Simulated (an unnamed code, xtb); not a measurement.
Breaking the Al1–H2 bond in AlH5O (SMILES O.[AlH3]) (multiplicity 1 held, fragments rigid). Energies count from the point at 1.590 Å.
Geometry at that point (charge 0, multiplicity 1):
```
atom    x (Å)    y (Å)    z (Å)
----  -------  -------  -------
Al    -0.6979   0.3557  -0.1088
H     -0.9357   0.8594   1.3803
H     -0.1970   1.4363  -1.1709
H     -1.5082  -0.8913  -0.6710
O      1.0645  -0.6119   0.2251
H      1.7612  -0.0706   0.6184
H      1.4368  -1.0625  -0.5438
```

R- and RO- levels are restricted; in cc, def2 and unpolarised 6-31G sets they are followed outwards from rest. U- levels take the lowest unrestricted solution at each point, which mixes spins at long bonds. Active spaces are followed from a long bond inwards. Levels need not reach the same state.

Cores are frozen in the correlated methods.

The values were computed with the unnamed code with Gaussian orbitals; xtb for the GFN methods.  The GFN methods have no spin term and hold the electronic entropy of 300 K.

```
level                                      energy at R = 5.087 Å (eV)
-----------------------------------------  --------------------------
GFN2-xTB                                                        4.792
U-r2SCAN/cc-pV(T+d)Z                                            3.760
R-B3LYP/cc-pV(T+d)Z                                               [?]
R-wB97X-V/cc-pV(T+d)Z                                             [?]
U-CCSD(T)/cc-pV(T+d)Z                                           3.938
SC-NEVPT2 on CASSCF(2,2)/cc-pV(T+d)Z                            3.756
FIC-NEVPT4(SD) on CASSCF(2,2)/cc-pV(T+d)Z                       3.906
FIC-MRCISD on CASSCF(2,2)/cc-pV(T+d)Z                           3.862
FIC-MRCISD+Q on CASSCF(2,2)/cc-pV(T+d)Z                         3.933
```

### Question
Complete the blanks.

### Answer

- R-B3LYP/cc-pV(T+d)Z, energy at R = 5.087 Å (eV): 4.972
- R-wB97X-V/cc-pV(T+d)Z, energy at R = 5.087 Å (eV): 5.990

Doubts at one or more of the structures used: a spin-contaminated determinant (U-r2SCAN/cc-pV(T+d)Z, U-CCSD(T)/cc-pV(T+d)Z); a restricted determinant that unrestricted orbitals would lower (R-B3LYP/cc-pV(T+d)Z, R-wB97X-V/cc-pV(T+d)Z).
